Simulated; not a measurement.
Q: Coulomb parameter of the 4d shell of the molybdenum ion Mo3+ in the model configuration [Kr] 4d2 5s1, as a second difference U = [E(n + 1) + E(n - 1) - 2 E(n)] / (1)^2 with all orbitals relaxed. "Bare": the charge of the atom changes with n. "Screened": the 5s shell takes up the change at fixed total charge, which measures U(4d,4d) + U(5s,5s) - 2 U(4d,5s). All-electron calculation, Dirac Kohn-Sham, PBE, spin-unpolarised, spherical densities, point nucleus; open shells are shared between the two j in proportion to 2j + 1. Program: a radial shooting solver on a logarithmic mesh with Libxc functionals. Estimate both.

A: U(bare) = 13.125 eV, U(screened by 5s) = 1.643 eV.

Timing: 5 timed runs behind this needed 0.1 to 0.11 s of wall time each (median 0.1 s), on one thread (processor not recorded).
